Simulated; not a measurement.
Born–Oppenheimer molecular dynamics of BH$_{10}$NOSi$_{3}$ (16 atoms, charge 0, multiplicity 1). It starts from a relaxed structure.

Method: RKS PBE-D4/STO-3G.

```yaml
ensemble: NVE (velocity Verlet)
time_step: 0.5 fs
steps_asked: 250
starting_velocities_drawn_for: 300 K
seed: 471401
```

Frames 5 fs apart, positions in Å.

Velocities at 5 fs (Å/ps):

```
B 1.98 0.48 -0.70
Si 1.09 -3.70 -1.81
Si -1.64 0.50 2.03
Si -2.90 1.03 1.26
N -1.14 -0.19 -2.67
O 3.31 4.21 1.89
H -8.28 1.59 10.67
H 22.65 -11.68 -20.59
H 14.94 9.86 -6.33
H 11.79 -9.72 -14.93
H -4.50 17.65 4.22
H -19.63 0.93 19.20
H -1.54 -18.91 0.93
H 14.60 -4.08 2.29
H 13.51 2.63 -19.13
H -5.14 2.95 -3.09
```

```xyz
16
Properties=species:S:1:pos:R:3 time_fs=5 energy_less_start_eV=0.227 T=175
B -1.248 -1.532 1.145
Si -0.388 -0.896 -0.450
Si 1.778 -1.444 -0.542
Si -0.470 1.446 -0.430
N 0.394 2.271 0.882
O -2.041 2.092 -0.292
H -0.788 -1.475 2.229
H -2.297 -2.074 0.964
H -0.982 -1.229 -1.756
H 2.030 -2.861 -0.633
H 2.465 -0.770 0.539
H 2.354 -0.883 -1.816
H 0.231 1.767 -1.698
H 0.171 1.857 1.830
H 1.430 2.053 0.727
H -2.530 1.719 -1.127
16
Properties=species:S:1:pos:R:3 time_fs=10 energy_less_start_eV=0.388 T=87
B -1.239 -1.537 1.134
Si -0.383 -0.911 -0.458
Si 1.771 -1.440 -0.534
Si -0.481 1.446 -0.425
N 0.398 2.271 0.867
O -2.032 2.114 -0.286
H -0.844 -1.449 2.248
H -2.217 -2.128 0.926
H -0.938 -1.210 -1.757
H 2.087 -2.887 -0.656
H 2.459 -0.734 0.562
H 2.262 -0.873 -1.712
H 0.211 1.724 -1.677
H 0.249 1.827 1.820
H 1.416 2.091 0.685
H -2.535 1.752 -1.102
16
Properties=species:S:1:pos:R:3 time_fs=15 energy_less_start_eV=0.241 T=168
B -1.233 -1.556 1.111
Si -0.379 -0.916 -0.460
Si 1.767 -1.437 -0.524
Si -0.486 1.433 -0.422
N 0.408 2.275 0.855
O -2.034 2.141 -0.279
H -0.893 -1.376 2.220
H -2.245 -2.192 0.997
H -0.982 -1.271 -1.754
H 2.119 -2.817 -0.585
H 2.466 -0.810 0.565
H 2.282 -0.777 -1.786
H 0.194 1.799 -1.683
H 0.296 1.787 1.788
H 1.464 2.153 0.672
H -2.562 1.774 -1.101
16
Properties=species:S:1:pos:R:3 time_fs=20 energy_less_start_eV=0.188 T=197
B -1.248 -1.591 1.088
Si -0.380 -0.915 -0.463
Si 1.770 -1.425 -0.523
Si -0.485 1.413 -0.424
N 0.428 2.280 0.847
O -2.047 2.169 -0.273
H -0.879 -1.270 2.178
H -2.233 -2.207 1.103
H -1.039 -1.370 -1.686
H 2.142 -2.854 -0.499
H 2.510 -0.886 0.628
H 2.290 -0.788 -1.705
H 0.147 1.911 -1.665
H 0.312 1.754 1.764
H 1.452 2.226 0.658
H -2.566 1.800 -1.074
16
Properties=species:S:1:pos:R:3 time_fs=25 energy_less_start_eV=0.288 T=142
B -1.267 -1.621 1.085
Si -0.389 -0.911 -0.467
Si 1.782 -1.416 -0.519
Si -0.483 1.399 -0.430
N 0.440 2.280 0.844
O -2.057 2.192 -0.263
H -0.834 -1.196 2.085
H -2.267 -2.272 1.161
H -1.065 -1.459 -1.629
H 2.090 -2.840 -0.474
H 2.500 -0.930 0.651
H 2.381 -0.809 -1.683
H 0.088 1.968 -1.643
H 0.360 1.752 1.760
H 1.500 2.268 0.627
H -2.587 1.798 -1.082
16
Properties=species:S:1:pos:R:3 time_fs=30 energy_less_start_eV=0.306 T=131
B -1.287 -1.638 1.093
Si -0.405 -0.910 -0.471
Si 1.800 -1.409 -0.511
Si -0.484 1.395 -0.435
N 0.451 2.276 0.840
O -2.060 2.204 -0.254
H -0.798 -1.189 2.087
H -2.229 -2.326 1.162
H -1.048 -1.498 -1.661
H 1.990 -2.835 -0.521
H 2.458 -0.903 0.672
H 2.514 -0.828 -1.712
H 0.077 1.949 -1.692
H 0.443 1.766 1.773
H 1.465 2.264 0.604
H -2.579 1.809 -1.047
16
Properties=species:S:1:pos:R:3 time_fs=35 energy_less_start_eV=0.264 T=155
B -1.289 -1.635 1.109
Si -0.425 -0.913 -0.478
Si 1.818 -1.399 -0.507
Si -0.491 1.405 -0.440
N 0.455 2.265 0.834
O -2.052 2.204 -0.243
H -0.848 -1.286 2.134
H -2.200 -2.402 1.137
H -0.971 -1.443 -1.715
H 1.910 -2.885 -0.581
H 2.432 -0.850 0.720
H 2.546 -0.915 -1.597
H 0.089 1.842 -1.718
H 0.486 1.766 1.773
H 1.497 2.249 0.532
H -2.601 1.802 -1.046
16
Properties=species:S:1:pos:R:3 time_fs=40 energy_less_start_eV=0.315 T=127
B -1.282 -1.633 1.119
Si -0.444 -0.916 -0.483
Si 1.828 -1.396 -0.496
Si -0.501 1.420 -0.443
N 0.467 2.252 0.822
O -2.037 2.195 -0.236
H -0.918 -1.390 2.235
H -2.153 -2.425 1.081
H -0.921 -1.354 -1.800
H 1.882 -2.817 -0.584
H 2.403 -0.869 0.708
H 2.646 -0.890 -1.654
H 0.125 1.737 -1.732
H 0.484 1.729 1.737
H 1.454 2.234 0.493
H -2.599 1.814 -1.003
16
Properties=species:S:1:pos:R:3 time_fs=45 energy_less_start_eV=0.313 T=128
B -1.269 -1.641 1.128
Si -0.455 -0.915 -0.485
Si 1.830 -1.388 -0.490
Si -0.511 1.432 -0.446
N 0.473 2.240 0.801
O -2.022 2.183 -0.227
H -0.974 -1.439 2.241
H -2.148 -2.417 0.991
H -0.930 -1.276 -1.824
H 1.937 -2.861 -0.529
H 2.442 -0.915 0.761
H 2.613 -0.872 -1.601
H 0.156 1.714 -1.740
H 0.477 1.657 1.699
H 1.505 2.213 0.483
H -2.619 1.807 -0.995
16
Properties=species:S:1:pos:R:3 time_fs=50 energy_less_start_eV=0.261 T=156
B -1.260 -1.663 1.117
Si -0.456 -0.906 -0.482
Si 1.823 -1.384 -0.480
Si -0.513 1.434 -0.453
N 0.485 2.228 0.783
O -2.018 2.175 -0.219
H -0.958 -1.411 2.241
H -2.180 -2.386 0.925
H -1.005 -1.257 -1.779
H 2.030 -2.835 -0.468
H 2.471 -0.977 0.764
H 2.553 -0.813 -1.571
H 0.132 1.780 -1.717
H 0.479 1.621 1.640
H 1.494 2.176 0.513
H -2.613 1.802 -0.966
16
Properties=species:S:1:pos:R:3 time_fs=55 energy_less_start_eV=0.220 T=179
B -1.259 -1.687 1.090
Si -0.447 -0.891 -0.473
Si 1.808 -1.383 -0.465
Si -0.506 1.429 -0.464
N 0.497 2.215 0.772
O -2.026 2.173 -0.208
H -0.915 -1.387 2.175
H -2.214 -2.351 0.942
H -1.112 -1.311 -1.724
H 2.115 -2.782 -0.469
H 2.470 -0.972 0.746
H 2.529 -0.716 -1.622
H 0.079 1.901 -1.738
H 0.464 1.605 1.661
H 1.531 2.141 0.483
H -2.620 1.780 -0.962
16
Properties=species:S:1:pos:R:3 time_fs=60 energy_less_start_eV=0.237 T=170
B -1.263 -1.699 1.055
Si -0.433 -0.876 -0.464
Si 1.792 -1.378 -0.455
Si -0.495 1.422 -0.481
N 0.515 2.199 0.771
O -2.042 2.171 -0.196
H -0.852 -1.415 2.122
H -2.253 -2.360 1.014
H -1.145 -1.376 -1.628
H 2.165 -2.822 -0.545
H 2.447 -0.868 0.775
H 2.408 -0.713 -1.525
H 0.005 1.982 -1.753
H 0.469 1.658 1.661
H 1.514 2.099 0.460
H -2.622 1.760 -0.951
```

Of the whole run (125 fs, mean temperature of the second half 150 K): The conserved energy stayed within 0.13 meV per atom of its start (net change 0.084 meV per atom), so the integration is sound. Over the second half the temperature averaged 0.50 of the 300 K drawn at the start: a run that starts near a minimum puts about half its kinetic energy into the potential. A run of 0.12 ps of so small a system gives no equilibrium averages. Limits of this set-up: minimal basis.

Time of the run: 6.9 min on 1 thread of Intel(R) Xeon(R) 6975P-C (Granite Rapids), with other jobs on the host, peak memory 0.11 GiB.
